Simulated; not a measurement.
Values are calculated unless marked as measured or tabulated.
Rn III, 84 electrons, occupied as [Xe] 4f13.5 5d10 6s2 6p4.5 (fractional occupations, a model configuration). Code: a radial shooting solver on a logarithmic mesh with Libxc functionals. Model: scalar-relativistic Kohn-Sham, LDA (Slater exchange, Perdew-Wang correlation), spin-polarised, spherical densities, point nucleus; open shells are filled with parallel spins first (spin-orbit coupling, left out, can overturn this in heavy ions).

Radial electron density D(r) = 4 pi r^2 rho(r):

```
   r/bohr * D(r) (the largest magnitude, 165, reaches the edge; | marks zero)
 0.002247 |              *
 0.002595 |                *
 0.003021 |                    *
 0.003517 |                       *
 0.004062 |                          *
 0.004729 |                              *
 0.005505 |                                 *
 0.006358 |                                    *
 0.007401 |                                      *
 0.008548 |                                       *
 0.009951 |                                        *
  0.01158 |                                       *
  0.01338 |                                      *
  0.01558 |                                    *
  0.01813 |                                   *
  0.02094 |                                   *
  0.02438 |                                     *
  0.02838 |                                         *
  0.03278 |                                              *
  0.03816 |                                                   *
  0.04407 |                                                      *
   0.0513 |                                                     *
  0.05972 |                                                  *
  0.06897 |                                             *
  0.08029 |                                           *
  0.09347 |                                            *
    0.108 |                                                *
   0.1257 |                                                   *
   0.1451 |                                                 *
    0.169 |                                          *
   0.1967 |                                 *
   0.2272 |                             *
   0.2645 |                               *
   0.3079 |                                   *
   0.3556 |                                  *
   0.4139 |                            *
   0.4819 |                   *
   0.5565 |             *
   0.6479 |          *
   0.7482 |         *
    0.871 |        *
    1.014 |      *
    1.171 |    *
    1.363 |  *
    1.587 | *
    1.833 | *
    2.134 |*
    2.484 |*
    2.869 |*
     3.34 *
    3.857 *
     4.49 *
    5.227 *
    6.037 *
    7.028 *
```

D(r) has 4 maxima, at r = 0.00972, 0.0466, 0.129, 0.326 bohr, and minima at 0.0192, 0.0822, 0.233 bohr, inside which lie 1.86, 10.90, 30.10 electrons.

Cost: the calculation behind this needed 0.32 s on one thread (processor not recorded).
